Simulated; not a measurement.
Species: At I. Configuration: [Hg] 6p4 7d1 (not the ground configuration).

Calculated with a radial shooting solver on a logarithmic mesh with Libxc functionals: scalar-relativistic Kohn-Sham, PBE, spin-polarised, spherical densities, finite nucleus; open shells are filled with parallel spins first (spin-orbit coupling, left out, can overturn this in heavy ions); Fermi nuclear charge, rms radius 5.5391 fm.

Energy parts (eV):
part                       energy
total                  -622042.09
kinetic                 710135.16
electron-nucleus      -1557665.53
Hartree                 236667.42
exchange-correlation    -11179.14

Orbitals (lengths in bohr, moments of r in powers of bohr; r(90%) holds 90 % of the orbital's charge):
orbital	occ.	eigenvalue (eV)	r(90%)	<1/r>	<r^2>	<r>
1s up	1	-95863.90	0.0281	107.2	0.0003253	0.01529
1s down	1	-95863.86	0.0281	107.2	0.0003253	0.01529
2s up	1	-17386.43	0.100	25.21	0.004911	0.06431
2s down	1	-17386.42	0.100	25.21	0.004911	0.06431
2p up	3	-14794.68	0.0961	21.86	0.004236	0.05883
2p down	3	-14794.65	0.0961	21.86	0.004236	0.05883
3s up	1	-4247.334	0.243	9.337	0.03151	0.1659
3s down	1	-4247.311	0.243	9.337	0.03151	0.1659
3p up	3	-3511.609	0.252	8.373	0.03294	0.1685
3p down	3	-3511.582	0.252	8.373	0.03294	0.1685
3d up	5	-2793.810	0.237	7.833	0.02731	0.1528
3d down	5	-2793.785	0.237	7.833	0.02731	0.1528
4s up	1	-1005.448	0.520	4.040	0.1489	0.3633
4s down	1	-1005.408	0.520	4.040	0.1489	0.3633
4p up	3	-764.3819	0.562	3.612	0.1713	0.3884
4p down	3	-764.3400	0.562	3.612	0.1713	0.3884
4d up	5	-495.4452	0.603	3.255	0.1903	0.4064
4d down	5	-495.3980	0.603	3.255	0.1903	0.4064
4f up	7	-201.2409	0.657	2.883	0.2071	0.4177
4f down	7	-201.1879	0.657	2.883	0.2071	0.4177
5s up	1	-193.0738	1.12	1.741	0.6962	0.7888
5s down	1	-192.9591	1.12	1.741	0.6961	0.7888
5p up	3	-123.5670	1.28	1.498	0.9013	0.8951
5p down	3	-123.4557	1.28	1.499	0.9002	0.8947
5d up	5	-46.3884	1.67	1.169	1.449	1.123
5d down	5	-46.1392	1.66	1.174	1.433	1.118
6s up	1	-26.1013	2.78	0.6680	4.174	1.928
6s down	1	-24.8914	2.76	0.6750	4.125	1.916
6p up	3	-12.8341	3.62	0.5122	6.906	2.470
6p down	1	-11.4437	3.68	0.5101	7.072	2.493
7d up	1	-0.7329	19.8	0.08786	227.4	14.36

The highest occupied level is 7d up at -0.733 eV. Summed over all electrons, <r^2> = 291.4 bohr^2, which gives a Langevin (diamagnetic) susceptibility term of -231 x 10^-6 cm^3/mol. The electron density at the nucleus is 3.807e+06 e/bohr^3 (large components only). The density falls to 0.001 e/bohr^3 at r = 4.36 bohr. The spin density at the nucleus is -14.63 e/bohr^3 (1s -0.97, 2s 0.32, 3s 0.34, 4s 0.18, 5s 0.88, 6s -15.38).

Time and hardware: the calculation behind this took 0.39 s on one thread (processor not recorded).
